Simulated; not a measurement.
Ionisation ladder of sulfur, from S II to S XIV. Each ion is in the ground configuration listed by NIST, and IE = E(next ion) - E(this ion). All-electron calculation, scalar-relativistic Kohn-Sham, BLYP, spin-polarised, spherical densities, point nucleus; open shells are filled with parallel spins first. Program: a radial shooting solver on a logarithmic mesh with Libxc functionals.

species  configuration  E (hartree)  IE, Delta-SCF (eV)  <r> HOMO (bohr)  IE, NIST (eV)       kind  error (eV)
S II      [Ne] 3s2 3p3   -398.88185              23.066             1.87         23.338       exp.      -0.272
S III     [Ne] 3s2 3p2   -398.03421              34.728             1.75          34.86  semi-emp.      -0.132
S IV      [Ne] 3s2 3p1   -396.75799              47.145             1.66          47.22  semi-emp.      -0.077
S V           [Ne] 3s2   -395.02546              72.657             1.47         72.595       exp.      +0.062
S VI          [Ne] 3s1   -392.35536              89.162             1.41         88.053       exp.      +1.110
S VII             [Ne]   -389.07870              281.54            0.436         280.95       exp.        +0.6
S VIII    [He] 2s2 2p5   -378.73221              329.47            0.421         328.79       exp.        +0.7
S IX      [He] 2s2 2p4   -366.62435              378.86            0.407          379.8  semi-emp.        -1.0
S X       [He] 2s2 2p3   -352.70166              449.39            0.389          447.7  semi-emp.        +1.7
S XI      [He] 2s2 2p2   -336.18693              506.52            0.377          504.6  semi-emp.        +2.0
S XII     [He] 2s2 2p1   -317.57264              564.48            0.367         564.41  semi-emp.        +0.1
S XIII        [He] 2s2   -296.82838              649.19            0.413          652.0  semi-emp.        -2.8
S XIV         [He] 2s1   -272.97107              708.96            0.404         706.99     theory        +2.0

Reference values: NIST Atomic Spectra Database (exp. = measured, semi-emp. = semi-empirical, theory = theoretical value adopted there). Errors are taken from the NIST values before rounding. The ionisation energy per charge of the ion left behind rises most, in proportion, at S VII ([Ne]), from 14.860 to 40.220 eV. Against the entries that are not theoretical the mean signed error is 0.0 % and the largest +1.3 %. Open shells are spherical and high-spin; term and fine-structure splittings are not resolved.

Cost: 14 timed runs behind this took 0.06 to 3.8 s of wall time each (median 0.09 s), on one thread (processor not recorded).
